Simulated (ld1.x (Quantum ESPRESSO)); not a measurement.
## Configuration tests for Am (Z = 95) (TM semilocal)

```
Element                 : americium
Generator               : ld1.x (Quantum ESPRESSO) 7.5
Type                    : norm-conserving Troullier–Martins (semilocal form)
Functional              : LDA (PZ)
Relativity              : scalar-relativistic
Frozen core             : [Xe] 4f14 5d10
Valence charge          : 17
Reference configuration : 5f6.5 6s2 6p6 6d0.5 7s2 7p0
Partial waves           : 6s (bound): rc 1.85 bohr; 6d (bound): rc 2.30 bohr; 5f (bound): rc 1.65 bohr; 6p (bound): rc 2.70 bohr
Local potential         : the p channel
Core correction         : none
```

Occupied shells without a wave of their own: 7s. They enter only through the test configuration that unscreens the potential.

Energies are relative to the spin-unpolarised reference configuration 5f6.5 6s2 6p6 6d0.5 7s2 7p0; without spin polarisation the order of configurations can differ from experiment. Spin-polarised rows fill each open shell by Hund’s rule, majority spin first.

```csv
valence configuration,charge,ΔE all-electron (eV),error AE − PS (meV)
5f7 6s2 6p6 6d0 7s2 7p0,0,-0.988,-9.0
5f7 6s2 6p6 6d0 7s1 7p0,+1,5.658,-492
5f7 6s2 6p6 6d0 7s0 7p0,+2,17.797,-1267
5f7 6s2 6p6 6d0.5 7s1.5 7p0,0,0.379,-174
5f6 6s2 6p6 6d0 7s2 7p0,+1,7.108,+63
5f8 6s2 6p6 6d0 7s0 7p0,+1,7.308,-641
5f6.5 6s2 6p6 6d0.5 7s2 7p0 (spin-polarised),0,-5.317,+5462
```

Q: What are ΔE and the potential's error for 5f6 6s2 6p6 6d0 7s0 7p0?

A: ΔE = 40.732 eV all-electron; the error (AE − PS) is -1937 meV.

Q: What are ΔE and the potential's error for 5f7 6s2 6p6 6d0 7s2 7p0 (spin-polarised)?

A: ΔE = -6.680 eV all-electron; the error (AE − PS) is +5890 meV.

The 7s level has no wave, so the channel is fitted at the deeper level alone: the likely source of the large errors.

The potential misses its own reference levels by up to 0.4 eV.

The run behind this needed 2.8 s (wall time) on one thread (processor not recorded).
